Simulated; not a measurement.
Consider the cleavage of the Zn–Si bond: `Cl[SiH2][ZnH]` + `OCF` → `FC[O][ZnH]` + `[SiH3]Cl`.

Gas-phase electronic energies from the program, PBE0-D4/def2-TZVP geometries. CCSD(T)/CBS is the MP2 limit (def2-TZVPP, def2-QZVPP) plus CCSD(T) − MP2 in def2-TZVPP, frozen cores. This one scheme is used for every species. Functionals use def2-TZVPP. B3LYP here is the variant with VWN-RPA as its local correlation; programs differ in this. Scalar relativity is left out up to krypton. One conformer a species, not always the lowest.

```json
{"species": "`Cl[SiH2][ZnH]`", "B3LYP-D4 energy (Eh)": "-2531.04515"}
{"species": "`OCF`", "B3LYP-D4 energy (Eh)": "-215.07353"}
{"species": "`FC[O][ZnH]`", "B3LYP-D4 energy (Eh)": "-1994.53262"}
{"species": "`[SiH3]Cl`", "B3LYP-D4 energy (Eh)": "-751.60267"}
```

(1) Work out ΔE.

Largest T1 diagnostic among the species: 0.016.

## Answers

(1) ΔE = (-1994.53262) + (-751.60267) − (-2531.04515) − (-215.07353) = -0.01661 Eh = -43.6 kJ/mol. CCSD(T)/CBS gives -50.3 kJ/mol.

Wall times of runs on species here (5 to 7 atoms): PBE0-D4/def2-TZVPP single point (4 runs), 0.9 to 2.6 s each on 2 to 4 threads; PBE0-D4/def2-TZVP vibrational analysis (3 runs), 13 to 68 s each on 2 threads. They ran on AMD EPYC 7B13 or Arm Neoverse V1 (where recorded). Some hosts were shared, and the program was a development build.
